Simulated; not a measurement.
Species: the francium ion Fr2+. Configuration: [Hg] 6p5.

Method: Dirac Kohn-Sham, LDA (Slater exchange, Perdew-Wang correlation), spin-unpolarised, spherical densities, point nucleus; open shells fill j = l - 1/2 first; computed with a radial shooting solver on a logarithmic mesh with Libxc functionals.

Energy parts (hartree):
| part | energy |
|---|---|
| total | -24315.2284 |
| kinetic | 29005.5789 |
| electron-nucleus | -62071.5524 |
| Hartree | 9170.5697 |
| exchange-correlation | -419.8246 |

Orbitals (lengths in bohr, moments of r in powers of bohr; <r^-3> diverges for s and p1/2):
orbital  occ.  eigenvalue (hartree)  <r^-3>   <1/r>  small-component weight
1s1/2       2             -3717.226       -   111.6                1.12e-01
2s1/2       2             -679.8545       -   27.87                2.61e-02
2p1/2       2             -654.4203       -   27.78                2.62e-02
2p3/2       4             -547.5823   28850   21.36                2.26e-02
3s1/2       2             -168.0916       -   10.18                8.87e-03
3p1/2       2             -156.5547       -   10.09                8.82e-03
3p3/2       4             -132.3156    6982   8.394                7.77e-03
3d3/2       4             -113.6562    1235   8.299                7.67e-03
3d5/2       6             -108.6035   980.3   7.939                7.40e-03
4s1/2       2             -41.07119       -   4.349                3.14e-03
4p1/2       2             -35.97349       -   4.239                3.05e-03
4p3/2       4             -29.83173    1781   3.652                2.63e-03
4d3/2       4             -21.60148   291.2   3.466                2.43e-03
4d5/2       6             -20.45909   225.2   3.340                2.33e-03
4f5/2       6              -9.68745   52.94   3.044                1.98e-03
4f7/2       8              -9.40726   49.87   2.996                1.94e-03
5s1/2       2              -8.70512       -   1.879                9.39e-04
5p1/2       2              -6.82897       -   1.764                8.48e-04
5p3/2       4              -5.50244   381.5   1.548                7.14e-04
5d3/2       4              -2.80053   47.86   1.303                5.26e-04
5d5/2       6              -2.61654   36.36   1.256                4.97e-04
6s1/2       2              -1.60888       -  0.7556                2.00e-04
6p1/2       2              -1.12509       -  0.6546                1.52e-04
6p3/2       3              -0.93750   52.59  0.5742                1.21e-04
7s1/2       0              -0.44612       -  0.3177                4.31e-05
6d3/2       0              -0.42065   3.735  0.3854                5.49e-05
6d5/2       0              -0.40634   2.858  0.3736                5.21e-05
7p1/2       0              -0.32955       -  0.2700                3.26e-05
7p3/2       0              -0.29413   10.36  0.2456                2.80e-05
5f5/2       0              -0.25980   1.299  0.5015                8.84e-05
5f7/2       0              -0.25366   1.153  0.4843                8.24e-05

The highest occupied level is 6p3/2 at -25.511 eV. Summed over all electrons, <r^2> = 56.68 bohr^2, which gives a Langevin (diamagnetic) susceptibility term of -44.9 x 10^-6 cm^3/mol.

Cost: the calculation behind this took 0.24 s of wall time on one thread (processor not recorded).
